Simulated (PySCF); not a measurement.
A series of derivatives of C=CC#C[SiH2]C

Parent skeleton `[CH2:1]=[CH:2][C:3]#[C:4][SiH2:5][CH3:6]`; one hydrogen on atom 2 is replaced by X. Hydrogens on one atom are averaged.

Level of theory: geometry from GFN2-xTB, shielding tensors at PBE0/pcSseg-1 (GIAO), in PySCF 2.14.0 with density-fitted response routines (relativity neglected, single conformer, isolated molecule, averaged over atoms made equivalent by symmetry, fast rotation or ring inversion).

Shifts are taken against calculated references (same method and geometry level): 13C and 29Si and 1H against TMS.

Known members:
| X | C1 | C2 | C3 | C4 | Si5 | C6 | H(C1) | H(Si5) | H(C6) |
| --- | --- | --- | --- | --- | --- | --- | --- | --- | --- |
| CH2Cl | 135.4 | 137.1 | 113.4 | 100.6 | -68.9 | -4.8 | 5.97 | 4.54 | 0.38 |
| CH2OH | 131.3 | 140.1 | 113.0 | 101.4 | -69.5 | -4.7 | 5.85 | 4.56 | 0.37 |
| NHCOCH3 | 116.5 | 129.3 | 112.4 | 93.7 | -68.9 | -5.1 | 6.33 | 4.52 | 0.36 |

Four more derivatives gave (δ, ppm):
```csv
compound,C1,C2,C3,C4,Si5,C6,H(C1),H(Si5),H(C6)
1,146.0,133.9,113.5,103.5,-69.2,-4.9,6.81,4.60,0.37
2,148.7,127.8,110.0,104.0,-68.8,-5.0,6.97,4.58,0.37
3,140.3,119.8,113.1,96.6,-69.2,-4.8,6.10,4.55,0.32
4,132.3,152.2,107.6,111.8,-69.1,-4.8,6.67,4.58,0.38
```

Task: Their substituents are COCH3, COOH, SOCH3, propynyl. Which is which?

Result: 1: X = COCH3 (C=C(C#C[SiH2]C)C(C)=O); 2: X = COOH (C=C(C#C[SiH2]C)C(=O)O); 3: X = propynyl (C=C(C#CC)C#C[SiH2]C); 4: X = SOCH3 (C=C(C#C[SiH2]C)[S@@](C)=O).

Timing: 7 timed runs behind this (PBE0/pcSseg-1 NMR shielding; inputs of 17 to 21 atoms) took 27 to 63 s of wall time each (median 43 s), on one thread of Arm Neoverse V2. The hosts were shared, so the times are rough.
